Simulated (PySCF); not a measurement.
Compound: C6H10O2Si.
Cartesian coordinates in Å at the GFN2-xTB level; atoms count from 1:
```
atom  x, y, z in Å
C1     2.3192   -1.1120    1.1256
C2     1.2301   -0.7818    0.4460
O3     0.1110   -1.5166    0.4950
Si4   -1.2588   -1.3278   -0.3756
C5    -1.9647    0.4553   -0.2936
C6    -1.0680    1.4197    0.4175
C7     0.2576    1.4462    0.3773
C8     1.1139    0.4729   -0.3930
O9     0.5387    0.0858   -1.6239
H10    2.3390   -1.9934    1.7396
H11    3.2074   -0.5106    1.0846
H12   -2.0882   -2.1945    0.4635
H13   -1.1679   -1.8185   -1.7466
H14   -2.9278    0.4465    0.2167
H15   -2.1731    0.8309   -1.2983
H16   -1.5683    2.1668    1.0226
H17    0.8054    2.1777    0.9536
H18    2.1130    0.8983   -0.5636
H19    0.1717    0.8642   -2.0549
```

Definitions: NICS(0) = −σiso at the ring centroid; NICS(1) = −σiso and NICS(1)zz = −σzz at ±1 Å along the ring normal z. Level: GIAO PBE0/pcSseg-1 (PySCF, non-relativistic, gas phase) on the GFN2-xTB geometry, one conformer.

Ring bond lengths (Å), with Mayer bond orders in brackets: C2–O3 1.340 (0.99), O3–Si4 1.634 (0.91), Si4–C5 1.919 (0.85), C5–C6 1.497 (1.05), C6–C7 1.326 (1.91), C7–C8 1.508 (1.00), C8–C2 1.514 (0.95).

Task: What do the NICS probes read (ppm)?

Result: 
```tsv
ring	type	NICS(0)	NICS(1), two faces	NICS(1)zz, two faces	rms pucker (Å)	centre to ring atoms, mean (Å)
C2–O3–Si4–C5–C6–C7–C8	7-membered ring with O and Si; formal bonds 1 double, 6 single	0.3	-2.1 / -7.4	1.7 / -14.0	0.37	1.66
```

Task: What can be read from them?

Result: 
- C2–O3–Si4–C5–C6–C7–C8: mean NICS(1)zz -6.1 ppm, shielded. Si4, C5, C8 have four or more neighbours, and the NICS criterion for π rings isn't applied. The two faces differ by 15.7 ppm, so no symmetry operation interchanges them. NICS(0) lies 5 ppm above the mean NICS(1).

Task: What field does 11.7 T along the ring normal induce along that normal at the second NICS(1) probe listed for ring C2–O3–Si4–C5–C6–C7–C8, 1 Å off the ring?

Result: NICSzz × B0 = -14.0 ppm × 11.7 T = -164 μT, against the applied field.

Task: Give the inner angles of the rings and the Hirshfeld charges of the ring atoms.

Result: 
- C2–O3–Si4–C5–C6–C7–C8: C2 114.3° (+0.071 e), O3 128.1° (-0.187 e), Si4 113.1° (+0.378 e), C5 113.5° (-0.167 e), C6 126.7° (-0.041 e), C7 124.8° (-0.071 e), C8 107.2° (+0.037 e); sum 827.6° against 900° for a flat convex ring.

Timing: the PBE0/pcSseg-1 NMR shielding run behind this (19 atoms in its input) took 56 s on one thread of Arm Neoverse V1, with a peak memory of 1 GiB. The host was shared with other jobs, which can slow a run.
